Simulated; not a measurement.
Values are calculated unless marked as measured or tabulated.
All-electron atom: Sn4+ in [Ar] 3d10 4s1 4p6 4d10 5s1 (not the ground configuration). Level of theory: scalar-relativistic Kohn-Sham, PBE, spin-polarised, spherical densities, finite nucleus; open shells are filled with parallel spins first (spin-orbit coupling, left out, can overturn this in heavy ions); Fermi nuclear charge, rms radius 4.6519 fm (a radial shooting solver on a logarithmic mesh with Libxc functionals).

Unscreened Slater integrals over Kohn-Sham orbitals (cm^-1). They are taken over the spin-up orbitals.

integral,value
"F0(5s,5s)",99634
"F0(5s,4d)",120140
"G2(5s,4d)",16999
"F0(5s,4p)",123200
"G1(5s,4p)",9390.4
"F0(5s,4s)",124310
"G0(5s,4s)",6412.6
"F0(4d,4d)",191100
"F2(4d,4d)",96743
"F4(4d,4d)",64042
"F0(4d,4p)",206400
"F2(4d,4p)",104500
"G1(4d,4p)",132750
"G3(4d,4p)",82020
"F0(4d,4s)",212380
"G2(4d,4s)",100370
"F0(4p,4p)",226080
"F2(4p,4p)",118810
"F0(4p,4s)",234010
"G1(4p,4s)",159260
"F0(4s,4s)",242970

Cost: the run behind this took 0.17 s of wall time on one thread (processor not recorded).
